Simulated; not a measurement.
The numbers below are computed, except where a source is named.
Species: Np76+. Configuration: [Ne] 3s2 3p5. Level of theory: Dirac Kohn-Sham, PBE, spin-unpolarised, spherical densities, point nucleus; open shells are shared between the two j in proportion to 2j + 1 (a radial shooting solver on a logarithmic mesh with Libxc functionals).

Spin-orbit splittings of the eigenvalues, e(l+1/2) - e(l-1/2), with zeta = 2 splitting/(2l+1) and mean radii in bohr:

| shell | occ. | splitting (eV) | zeta (eV) | <r> j=l-1/2 | <r> j=l+1/2 |
|---|---|---|---|---|---|
| 2p | 6 | 4113 | 2742 | 0.04454 | 0.05463 |
| 3p | 5 | 1101 | 734.3 | 0.1270 | 0.1424 |
| 3d | 0 | 238.3 | 95.31 | 0.1210 | 0.1256 |

Time and hardware: the run behind this took 0.08 s (wall time) on one thread (processor not recorded).
